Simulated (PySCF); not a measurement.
How methods differ on the ionisation energy of Bh⁶³⁺

Bh⁶³⁺ [Kr] 4d8 [4d3/2^4 4d5/2^4, M_J = 4] → Bh⁶⁴⁺ [Kr] 4d7 [4d3/2^4 4d5/2^3, M_J = 9/2], as a difference of total energies. Computed with PySCF 2.14 in an uncontracted even-tempered set (15 s from 12 bohr⁻², ratio 2.8; 14 p from 15 bohr⁻², ratio 2.8; 9 d from 15 bohr⁻², ratio 2.8; 3 f from 62 bohr⁻², ratio 3), with the two-component X2C-1e Hamiltonian. Correlated levels: [Ar] 3d10 frozen; the 86 highest virtual spinors dropped. "Screened" scales the spin-orbit matrix elements by Boettger's factors to mimic the two-electron term; Breit and QED terms are absent.

```json
{"method": "GHF (spin-free)", "ionisation energy (eV)": "4440.3"}
{"method": "GMP2 (spin-free)", "ionisation energy (eV)": "4440.7"}
{"method": "GHF (screened spin-orbit)", "ionisation energy (eV)": "4388.7"}
{"method": "GMP2 (screened spin-orbit)", "ionisation energy (eV)": "4389.0"}
```

Breit and QED terms and the two-electron picture change are absent.

The spin-free rows relax to the high-spin LS determinant and lack the spin-orbit shift.

The labels give the starting determinants; with spin-orbit coupling the two ends relaxed to ⟨J²⟩ = 20.00, ⟨L²⟩ = 13.87, ⟨S²⟩ = 2.15 and ⟨J²⟩ = 24.75, ⟨L²⟩ = 17.10, ⟨S²⟩ = 2.79.

For comparison: 4390 ± 19 eV (theoretical estimate listed by NIST; NIST Atomic Spectra Database, ionization energies).
